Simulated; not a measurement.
Program: an electronic-structure code.

Input file:

```yaml
crystal:
  periodic: [false, false, false]
  atoms:
    - { symbol: Zr, position_ang: [0.02406, -0.026495, -0.040224] }
    - { symbol: Cl, position_ang: [0.329682, -0.455556, 2.274401] }
    - { symbol: Cl, position_ang: [2.259536, 0.08141, -0.769294] }
    - { symbol: Cl, position_ang: [-0.711217, 2.162986, -0.588673] }
    - { symbol: Cl, position_ang: [-0.75733, -1.859581, -1.330955] }
    - { symbol: S, position_ang: [-2.947938, -0.145068, 0.768263] }
    - { symbol: H, position_ang: [-2.98845, -1.282111, 1.467171] }
    - { symbol: H, position_ang: [-2.967743, 0.651615, 1.839713] }
basis:
  gaussian: { orbitals: def2-SVP }
hamiltonian:
  xc: hf
neb:
  order_check: false
  images: 9
  f_tol: 0.03
  max_iterations: 8
  initial_path: linear
  final_atoms:
    - { symbol: Zr, position_ang: [-0.65016589, -0.15439464, -0.37780431] }
    - { symbol: Cl, position_ang: [-0.62024579, 1.58469908, 2.45605766] }
    - { symbol: Cl, position_ang: [1.41109142, -0.87849601, 0.52910562] }
    - { symbol: Cl, position_ang: [-0.65348016, 2.0994715, -1.08883118] }
    - { symbol: Cl, position_ang: [-0.92091307, -1.42855749, -2.33393545] }
    - { symbol: S, position_ang: [-2.60263671, -0.85991815, 0.95707887] }
    - { symbol: H, position_ang: [-2.94672752, -1.8854481, 0.16902852] }
    - { symbol: H, position_ang: [-0.77632228, 0.64984381, 3.30970227] }
  optimiser: quickmin
```

Command:

```bash
$ dft run input.yaml --threads 2 --pin off --max-ram 3072MiB --backend cpu --events-out ev --progress --plain --runs-dir out
```

Q: What does the program answer?

A: The program refused the input.

```
Error: YAML parse error: error: line 31 column 14: unknown variant `quickmin`, expected one of quadratic_models, fire, lbfgs
  --> <input>:31:14
   |
29 |     - { symbol: H, position_ang: [-2.94672752, -1.8854481, 0.16902852] }
30 |     - { symbol: H, position_ang: [-0.77632228, 0.64984381, 3.30970227] }
31 |   optimiser: quickmin
   |              ^ unknown variant `quickmin`, expected one of quadratic_models, fire, lbfgs
```

Time and hardware: the run behind this (8 atoms in its input) lasted 0.02 s of wall time on 2 threads of Intel Xeon 6975P-C (Granite Rapids). The host was shared, so the time is rough. The program was a development build.
